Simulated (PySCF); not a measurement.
Level of theory: TPSSh-D3(BJ)/def2-TZVP // r2SCAN-D4/def2-SVP in PySCF. All species are isolated molecules in the gas phase. One relaxed conformer stands for a flexible species; it need not be the lowest. 

Reference species: [Zr(Cl)4] (neutral, multiplicity 1).

| Property | Result |
|---|---|
| LUMO | -3.18 eV |
| HOMO | -9.01 eV |
| mean distance from the central atom to its bonded neighbours | 2.330 Å |
| charge on the central atom (Mulliken) | 1.38 e |

After one change: the LUMO increases by 0.86 eV; the HOMO goes up by 0.61 eV; the mean distance from the central atom to its bonded neighbours falls by 0.094 Å; the charge on the central atom (Mulliken) rises by 0.11 e.

Problem. Name the change that produced these shifts. The new species is one of these.
A. [Zr(OCH3)4]
B. [Zr(Cl)2(OCH3)2]
C. [Zr(Cl)3(OCH3)]

Solution. C, [Zr(Cl)3(OCH3)]
